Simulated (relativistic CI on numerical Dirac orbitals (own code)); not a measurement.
# Forbidden lines of Hs VII

These numbers are calculated, not measured: Dirac-Coulomb-Breit CI, KLI orbitals optimised for each configuration, QED by a radiative potential, unscaled Slater integrals (own radial code, finite nucleus).

CI space (outside the closed core [Xe] 4f14 5d10 6s2): 5f¹⁴6p⁶6d², 5f¹⁴6p⁶6d7s, 5f¹⁴6p⁶7s², 5f¹⁴6p⁶6d6f, 5f¹⁴6p⁶6d7p, 5f¹⁴6p⁶7s7p, 5f¹⁴6p⁶6f², 5f¹⁴6p⁵6d³, 5f¹⁴6p⁶6d6g, 5f¹⁴6p⁶6d7d, 5f¹⁴6p⁶6d8s, 5f¹⁴6p⁶6f7s, 5f¹⁴6p⁶6d8p, 5f¹⁴6p⁶7p², 5f¹⁴6p⁶5g², 5f¹³6p⁶6d³. Levels of other configurations are missing.

```
λ vac (nm)                  Lower                  Upper  Type   A (s⁻¹)        gf  Branching (%)
    89.518  5f¹⁴6p⁶6d7p ³F°4 [25]   5f¹⁴6p⁵6d³ ⁵G°6 [81]    E2  3.03e+02  4.73e-07           17.1
    121.28  5f¹⁴6p⁶6d7p ³F°4 [25]  5f¹⁴6p⁶6d6f ³H°6 [45]    E2  6.63e+03  1.90e-05            n/a
    125.55     5f¹⁴6p⁶6d² ³F3 [3]   5f¹⁴6p⁶6d7s ¹D2 [13]    E2  1.27e+02  1.50e-07           11.4
    139.65   5f¹⁴6p⁶6d7s ³D2 [10]    5f¹⁴6p⁶7s² ¹S0 [14]    E2  5.87e+02  1.72e-07           32.8
    139.95     5f¹⁴6p⁶6d² ¹D2 [4]   5f¹⁴6p⁶6d7s ¹D2 [13]    E2  1.49e+02  2.18e-07           13.3
    144.03     5f¹⁴6p⁶6d² ³F2 [1]   5f¹⁴6p⁶6d7s ³D2 [10]    E2  3.63e+02  5.64e-07           62.5
    144.27     5f¹⁴6p⁶6d² ³F4 [5]   5f¹⁴6p⁶6d7s ¹D2 [13]    E2  2.75e+02  4.29e-07           24.6
    147.18     5f¹⁴6p⁶6d² ³F3 [3]   5f¹⁴6p⁶6d7s ³D3 [12]    E2  2.04e+02  4.64e-07           30.0
    153.38     5f¹⁴6p⁶6d² ³F2 [1]    5f¹⁴6p⁶6d7s ³D1 [9]    E2  3.83e+02  4.05e-07           80.4
    167.37     5f¹⁴6p⁶6d² ¹D2 [4]   5f¹⁴6p⁶6d7s ³D3 [12]    E2  8.17e+01  2.40e-07           12.0
    173.58     5f¹⁴6p⁶6d² ³F4 [5]   5f¹⁴6p⁶6d7s ³D3 [12]    E2  2.15e+02  6.80e-07           31.6
    192.04     5f¹⁴6p⁶6d² ¹G4 [7]   5f¹⁴6p⁶6d7s ¹D2 [13]    E2  2.93e+02  8.10e-07           26.2
    196.24     5f¹⁴6p⁶6d² ³F3 [3]   5f¹⁴6p⁶6d7s ³D2 [10]    E2  1.16e+02  3.35e-07           20.0
    254.68     5f¹⁴6p⁶6d² ³P1 [6]    5f¹⁴6p⁶6d² ¹S0 [11]    M1  5.50e+02  5.35e-07           90.1
    303.73    5f¹⁴6p⁶6d7s ³D1 [9]   5f¹⁴6p⁶6d7s ¹D2 [13]    M1  1.34e+02  9.25e-07           12.0
    362.63     5f¹⁴6p⁶6d² ³F3 [3]     5f¹⁴6p⁶6d² ¹G4 [7]    M1  1.58e+02  2.80e-06           79.4
    374.98     5f¹⁴6p⁶6d² ³F2 [1]     5f¹⁴6p⁶6d² ¹D2 [4]    M1  7.79e+01  8.21e-07           94.7
    464.94     5f¹⁴6p⁶6d² ¹D2 [4]     5f¹⁴6p⁶6d² ³P2 [8]    M1  1.11e+02  1.80e-06           59.4
    541.37     5f¹⁴6p⁶6d² ³F2 [1]     5f¹⁴6p⁶6d² ³F3 [3]    M1  1.30e+02  3.99e-06          100.0
    580.01     5f¹⁴6p⁶6d² ³F4 [5]     5f¹⁴6p⁶6d² ¹G4 [7]    M1  4.04e+01  1.83e-06           20.3
```

Terms are leading LS components. Brackets give the number of a level in order of energy, since labels repeat. The list gives strong lines, with weight on those to low levels, among the lowest 200 of 459 levels, so that lines to higher ones, which can be the strongest, are missing. Levels whose partners in the same complex of configurations lie outside the list can be far off, and so can their lines. Rates are taken at the computed energies, electric ones in the length gauge.

At this charge configurations can still be misplaced by up to about 7 % of their energy. Terms inside the open d or f shell come out 10 to 20 % too wide with unscaled integrals. Levels and lines within the n = 5 or 6 shells can be off by up to 10 % or somewhat more, and those that change n by about 2 %, since core polarisation is missing.

LS names give the leading component of a level, which can be under half, so a name can repeat, a term be missing and a line seem to break the LS rules.

The run behind this took 4 s on one thread (processor not recorded).
